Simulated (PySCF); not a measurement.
Trends in electronic spectra. Level of theory: TDDFT PBE0/def2-SVPD, vertical, gas phase, core orbitals frozen in the response (PySCF 2.14.0, density-fitted response routines). Geometries: GFN2-xTB; one conformer of each isolated species. Triplets are in the Tamm–Dancoff approximation.

Problem. Rank by computed HOMO energy, highest first.
A. `C[SiH2]P1CC=CC1`
B. `CCC(C)=O`
C. `C[C@@H]1CCS1(=O)=O`
D. `CC1P(C[SiH3])C=1C`
E. `CS[SiH2]P([SiH3])[SiH3]`
F. `O=S1(=O)C=C(Cl)C(Cl)=C1`
G. `C1CCOC1`
H. `O=S1(=O)CCCC1`

Solution. D (-6.23 eV), A (-6.58 eV), E (-6.81 eV), G (-7.07 eV), B (-7.27 eV), F (-7.99 eV), H (-8.14 eV), C (-8.26 eV).

```
                 SMILES  HOMO (eV)  T1 (eV)  S1 (eV)  α (au)  gap (eV)  first f ≥ 0.01 (nm)  S1 mainly
      CC1=C(C)P1C[SiH3]      -6.23     4.14     5.20   113.2      6.52                  227  H→L (86%)
        C[SiH2]P1CC=CC1      -6.58     4.29     5.37   108.7      6.66                  209  H→L (97%)
CS[SiH2]P([SiH3])[SiH3]      -6.81     4.82     5.10   145.5      6.36                  243  H→L (92%)
                C1CCOC1      -7.07     6.49     6.60    50.4      7.79                  188  H→L (97%)
               CCC(C)=O      -7.27     3.93     4.54    52.4      6.88                  186  H→L (98%)
O=S1(=O)C=C(Cl)C(Cl)=C1      -7.99     2.57     4.06    97.3      4.98                  244  H→L (98%)
          O=S1(=O)CCCC1      -8.14     7.09     7.32    70.1      8.39                  169  H→L (95%)
     C[C@@H]1CCS1(=O)=O      -8.26     7.13     7.41    71.2      8.55                  167  H→L (90%)
```

H and L stand for HOMO and LUMO.

Time and hardware: 8 timed runs behind this (TDDFT PBE0/def2-SVPD; inputs of 11 to 18 atoms) took 16 s to 1.9 min of wall time each (median 42 s), on one thread of Intel Xeon 6975P-C (where recorded). Some hosts were shared, so the times are rough.
